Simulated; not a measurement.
PBE against PBE0 for PtO. Each level is taken at its own relaxed geometries (where no basis is named, def2-TZVP with def2 ECPs; DFT functionals carry a dispersion term only where D3 is named).

The structure compared is the lowest at PBE0 among those that both levels reach and that pass the checks made (modes over 15 cm⁻¹, clear bonding, no singlet with degenerate open orbitals and, where defined, T1 under 0.022 for singlets or 0.03 for open shells and <S²> within 0.1 of the pure value). Its geometry at PBE0:

```xyz
2

Pt    -0.0131    -0.0188    -0.8599
O      0.0131     0.0188     0.8599
```
Charge 0, spin multiplicity 3.

```csv
quantity,PBE,r2SCAN,r2SCANh,B3LYP (VWN5),PBE0,CAM-B3LYP,PBE − PBE0
quintet above triplet (kcal/mol),39.9,37.8,36.3,37.1,35.6,34.9,+4.4
mean O–Pt bond of the triplet (Å),1.738,1.724,1.718,1.737,1.720,1.723,+0.018
highest mode of the triplet (cm⁻¹),846,887,896,846,879,875,-33
```

Energy differences are electronic, without zero-point terms. Open shells are unrestricted. Multiplicity 1 is left out (<S²> = 1.014 at PBE0). The multiplicity alone is fixed; the levels may sit in different spatial states. CCSD(T) was run as well and its T1 diagnostic is 0.060 or more at all its ends: a warning sign that the checks above can't see in DFT.

PBE0 is itself an approximate functional, so these are differences between two approximations. Differences are taken before rounding.
Like structures have the same bonds, angles within 12° and torsions within 30°; open shells and d-metal species must also agree within 0.045 Å and 12 % in the top mode, and such a diatomic may not be both longer by over 0.015 Å and stiffer by over 3 % at one level, to screen out the grossest mismatches of electronic state.
Spin–orbit coupling is left out, which matters for heavy atoms.
Bonds are judged by distance (1.2 times the sum of covalent radii, 1.32 for bridging hydrogen, 1.5 where pieces are held stiffly; atoms across a flat four-ring of two O, N, S or halogen bridges, and doubly bridged s-block atoms, are not joined).
